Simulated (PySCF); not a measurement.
Cost against size for one kind of job: PySCF 2.14.0, density-fitted response routines, GIAO PBE0/pcSseg-1 NMR shielding, non-relativistic, gas phase; work: shieldings, charges and field gradients. Hardware: one thread of an Arm Neoverse V1, no GPU, shared host. Times come from a shared host and carry two figures at best.

| species (SMILES) | atoms | electrons | basis functions | SCF cycles | wall time |
| --- | --- | --- | --- | --- | --- |
| C[Si](C)(C)C | 17 | 50 | 152 | 11 | 15 s |
| CCC[SiH2]C | 17 | 50 | 152 | 12 | 19 s |
| CS(=O)(=O)C(F)(F)F | 11 | 74 | 158 | 14 | 25 s |
| F[BH2-][N+]#CCC(F)F | 13 | 62 | 161 | 14 | ? |
| CCO[Si@@H]([SiH3])C#N | 16 | 70 | 178 | 14 | 26 s |
| C[SiH2]N([SiH3])[SiH2]C | 19 | 74 | 188 | 12 | 30 s |
| CO[Si@@]([SiH3])(P)O[SiH3] | 18 | 90 | 202 | 13 | ? |
| NCC(CN)N[SiH2]F | 20 | 74 | 203 | 13 | 54 s |
| C=CP(CC)C(=C)C | 21 | 70 | 208 | 14 | 39 s |
| CCC(=O)CO[SiH2][SiH3] | 20 | 80 | 210 | 14 | 59 s |
| CC(C)C(=O)O[SiH2][SiH3] | 20 | 80 | 210 | 14 | 61 s |

Q: Estimate the withheld figures.

A: `F[BH2-][N+]#CCC(F)F`: 20 s; `CO[Si@@]([SiH3])(P)O[SiH3]`: 41 s.
